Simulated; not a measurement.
`F[C](F)(F)[GeH3]` + `CCN` → `CC[NH][GeH3]` + `FC(F)F` at 600 K and 1 bar (ligand exchange at a Ge–C bond).

Gas-phase electronic energies from the program, PBE0-D4/def2-TZVP geometries. CBS: MP2 limit from def2 TZ/QZ plus the TZ coupled-cluster correction, frozen cores. This one scheme is used for every species. For Ge outer-core shells are correlated without core-valence functions, which leaves a few kJ/mol of doubt a bond. Scalar relativity is left out up to krypton. Each species was taken in one conformer, which may not be the lowest.

| species | CCSD(T)/CBS energy (Eh) | H − E (kJ/mol) | S (J/(mol·K)) |
| --- | --- | --- | --- |
| `F[C](F)(F)[GeH3]` | -2415.32566 | 152.5 | 408.7 |
| `CCN` | -135.01652 | 286.3 | 335.4 |
| `CC[NH][GeH3]` | -2212.32878 | 341.1 | 437.9 |
| `FC(F)F` | -338.02896 | 97.7 | 303.2 |

H − E and S are ideal-gas, rigid-rotor, harmonic terms from PBE0-D4/def2-TZVP, for one conformer and one mirror image of each species. 1 Eh = 2625.50 kJ/mol, R = 8.31446 J/(mol·K).

Task: By hand: ΔE, ΔH, ΔS and ΔG.

Result: ΔE = (-2212.32878) + (-338.02896) − (-2415.32566) − (-135.01652) = -0.01556 Eh = -40.9 kJ/mol. Δ(H − E) = 341.1 + 97.7 − 152.5 − 286.3 = 0.0, so ΔH = -40.9 kJ/mol. ΔS = 437.9 + 303.2 − 408.7 − 335.4 = -3.0 J/(mol·K). ΔG = -40.9 − 600 × (-3.0)/1000 = -39.1 kJ/mol.

Task: By hand: the equilibrium constant, and the temperature at which ΔG would vanish if ΔH and ΔS stayed fixed.

Result: log₁₀ K = −ΔG/(RT ln 10) = 3.4. ΔG = 0 at ΔH/ΔS = 13633 K, far beyond where these terms or the molecules hold.

The number of gas molecules stays the same, so ΔS is small and ΔH decides. A doubt of 5 kJ/mol in ΔE shifts log₁₀ K by 0.4 here. Other conformers and mirror images would add mixing entropy, several J/(mol·K) or more a flexible species. These are equilibria of isolated gas molecules and say nothing of rates. Largest T1 diagnostic: 0.012 (customary marks: 0.02 for closed shells, 0.045 for open ones).

Wall times of runs on species here (5 to 13 atoms): PBE0-D4/def2-TZVP relaxation (4 runs), 3.8 to 21 s each on 2 to 4 threads, plus one NVIDIA H100 GPU for one of the runs; PBE0-D4/def2-TZVP vibrational analysis (4 runs), 11 to 96 s each on 2 to 4 threads, plus one NVIDIA H100 GPU for one of the runs. They ran on AMD EPYC 7R13 or Arm Neoverse V2 (where recorded). Some hosts and some GPUs were shared with other jobs. The program was a development build.
